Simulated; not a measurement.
Gas-phase electronic energies from the program, PBE0-D4/def2-TZVP geometries. CCSD(T)/CBS adds triple-zeta CCSD(T) − MP2 to the extrapolated MP2 energy (def2 sets, frozen cores). This one scheme is used for every species. DFT in def2-TZVPP. One conformer a species, not always the lowest.

`[CH3][AlH][NH]C[SiH3]` + `BS` → `[CH3][AlH][BH]S` + `NC[SiH3]`  (formal exchange of groups at the Al–N bond)

`[CH3][AlH][NH]C[SiH3]`:

Z-matrix (Å, degrees):
```
C
Al 1 1.949
H 1 1.095 2 111.0
H 1 1.093 2 112.6 3 -120.7
H 1 1.095 2 111.1 3 118.3
N 2 1.776 1 119.6 3 119.7
H 2 1.588 1 125.0 3 -60.1
C 6 1.455 2 128.2 1 -177.7
H 6 1.010 2 120.0 1 -0.8
Si 8 1.887 6 111.2 2 115.2
H 8 1.096 6 109.2 2 -4.2
H 8 1.099 6 112.1 2 -120.9
H 10 1.490 8 108.9 6 55.1
H 10 1.491 8 112.2 6 175.3
H 10 1.488 8 109.7 6 -63.3
```

`BS`:

Cartesian coordinates in Å:
```
B 0.305 0.247 0.426
S -0.248 -1.121 -0.540
H 1.066 -0.012 1.305
H -0.067 1.356 0.203
H -1.056 -0.470 -1.395
```

`[CH3][AlH][BH]S`:

```xyz
10

C     0.825    1.477    0.765
Al    0.492   -0.435    0.509
B    -1.309   -1.173   -0.323
S    -1.645   -1.451   -2.038
H     1.650    1.803    0.121
H     1.142    1.681    1.793
H    -0.039    2.107    0.544
H     1.649   -1.456    0.920
H    -2.277   -1.462    0.326
H    -0.486   -1.090   -2.619
```

`NC[SiH3]`:

Cartesian coordinates in Å:
```
N 0.832 -1.197 -0.408
C 0.450 0.206 -0.511
Si -1.053 0.550 0.570
H 1.107 -1.428 0.538
H 1.620 -1.409 -1.007
H 0.156 0.417 -1.545
H 1.249 0.925 -0.267
H -0.762 0.126 1.969
H -2.241 -0.198 0.086
H -1.357 2.008 0.573
```

```json
{"level": "B97M-V", "ΔE (kcal/mol)": "30.1", "difference from CCSD(T)/CBS": "0.5"}
{"level": "r2SCANh-D4", "ΔE (kcal/mol)": "29.6", "difference from CCSD(T)/CBS": "0.0"}
{"level": "PBE-QIDH", "ΔE (kcal/mol)": "28.9", "difference from CCSD(T)/CBS": "-0.7"}
{"level": "r2SCAN", "ΔE (kcal/mol)": "29.5", "difference from CCSD(T)/CBS": "-0.1"}
{"level": "CAM-B3LYP", "ΔE (kcal/mol)": "30.7", "difference from CCSD(T)/CBS": "1.1"}
{"level": "CCSD/def2-SVP", "ΔE (kcal/mol)": "30.9", "difference from CCSD(T)/CBS": "1.3"}
{"level": "CCSD(T)/def2-TZVPP", "ΔE (kcal/mol)": "30.0", "difference from CCSD(T)/CBS": "0.4"}
{"level": "SCS-MP2/def2-QZVPP", "ΔE (kcal/mol)": "31.5", "difference from CCSD(T)/CBS": "1.9"}
{"level": "HF/CBS(def2)", "ΔE (kcal/mol)": "30.4", "difference from CCSD(T)/CBS": "0.8"}
{"level": "MP2/CBS(def2)", "ΔE (kcal/mol)": "31.6", "difference from CCSD(T)/CBS": "2.0"}
{"level": "CCSD(T)/CBS", "ΔE (kcal/mol)": "29.6", "difference from CCSD(T)/CBS": "0"}
```

Largest T1 diagnostic among the species: 0.015.

At CCSD(T), def2-SVP lies +1.5 kcal/mol from the extrapolated value and def2-TZVPP +0.4 kcal/mol. Leaving LDA and LC-ωPBE aside and taking each functional with its dispersion term where it has one, the values, not all of them listed here, spread over 4.1 kcal/mol, from PBE-D4 to CAM-B3LYP-D4. LDA lies +1.8 kcal/mol from PBE without D4. The D4 term adds +0.8 kcal/mol with B3LYP and +0.5 kcal/mol with PBE0; it sums over pairs of atoms, weighted by their polarisabilities, and B3LYP, whose exchange is more repulsive, gets the larger term.

B3LYP here is the variant with VWN-RPA as its local correlation; programs differ in this.

CCSD(T)/CBS has its own doubt, a few kJ/mol and more with outer-core shells, so smaller differences from it don't rank the levels.

Wall times of runs on species here (5 to 15 atoms): PBE-D4/def2-TZVPP single point (4 runs), 0.66 to 2.4 s each; LC-wPBE/def2-TZVPP single point (3 runs), 2 to 2.6 s each; B3LYP-D4/def2-TZVPP single point (4 runs), 0.75 to 4.3 s each; B97M-V/def2-TZVPP single point (4 runs), 1.9 to 7.5 s each; PBE0-D4/def2-TZVP relaxation (4 runs), 4.1 s to 1.8 min each; PBE0-D4/def2-TZVP vibrational analysis (4 runs), 8 s to 2.4 min each. They ran on 2 to 4 threads of various AMD EPYC, Arm Neoverse and Intel Xeon processors. The hosts were shared, and the program was a development build.
